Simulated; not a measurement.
Someone proposes this structure and relaxes it. CH12Si4 (intended: SMILES C[Si]([SiH3])([SiH3])[SiH3]), positions of C1 and Si4 exchanged.

```xyz
17

C     -1.7129    -0.9915    -0.9513
Si    -0.0104    -0.0154     0.1090
Si    -0.0144     2.1690    -0.3422
Si    -0.1866    -0.2752     1.9480
Si     1.9079    -0.9110    -0.5931
H     -1.1413     0.1712     2.2942
H     -0.1843    -1.3622     2.1692
H      0.6613     0.2113     2.4724
H      0.1248     2.3634    -1.7928
H     -1.2814     2.7565     0.1171
H      1.1112     2.8096     0.3537
H     -2.9759    -0.3965    -0.4906
H     -1.7057    -2.4318    -0.6564
H     -1.5652    -0.7814    -2.3989
H      1.9065    -2.3515    -0.2992
H      3.0288    -0.2631     0.1033
H      2.0375    -0.7013    -2.0425
```
Charge 0, spin multiplicity 1.

**Question.** Does this structure survive relaxation with PBE0/def2-TZVP, restricted, and what comes out?

**Answer.** After 14 energy evaluations the energy has fallen by 326.6 kcal/mol and it is the intended molecule with like atoms exchanged. Against the start: Newly counted as bonds: C1–H12 (1.47 → 1.09 Å), C1–H13 (1.47 → 1.09 Å), C1–H14 (1.47 → 1.09 Å). The end point (C3v): minimum.

Final geometry:
Bonds (Å): C1–Si2 1.892, C1–H12 1.092, C1–H13 1.092, C1–H14 1.092, Si2–Si3 2.344, Si2–Si4 2.344, Si2–Si5 2.344, Si3–H9 1.490, Si3–H10 1.490, Si3–H11 1.488, Si4–H6 1.490, Si4–H7 1.490, Si4–H8 1.488, Si5–H15 1.490, Si5–H16 1.488, Si5–H17 1.490; angles (°): Si2–C1–H12 110.7, Si2–C1–H13 110.7, Si2–C1–H14 110.7, H12–C1–H13 108.2, H12–C1–H14 108.2, H13–C1–H14 108.2, C1–Si2–Si3 110.8, C1–Si2–Si4 110.8, C1–Si2–Si5 110.8, Si3–Si2–Si4 108.1, Si3–Si2–Si5 108.1, Si4–Si2–Si5 108.1, Si2–Si3–H9 110.8, Si2–Si3–H10 110.8, Si2–Si3–H11 110.4, H9–Si3–H10 108.0, H9–Si3–H11 108.4, H10–Si3–H11 108.4, Si2–Si4–H6 110.8, Si2–Si4–H7 110.8, Si2–Si4–H8 110.4, H6–Si4–H7 108.0, H6–Si4–H8 108.4, H7–Si4–H8 108.4, Si2–Si5–H15 110.8, Si2–Si5–H16 110.4, Si2–Si5–H17 110.8, H15–Si5–H16 108.4, H15–Si5–H17 108.0, H16–Si5–H17 108.4.

Bonds are judged by distance (1.2 times the sum of covalent radii, 1.32 for bridging hydrogen, 1.5 where pieces are held stiffly; atoms across a flat four-ring of two O, N, S or halogen bridges, and doubly bridged s-block atoms, are not joined).
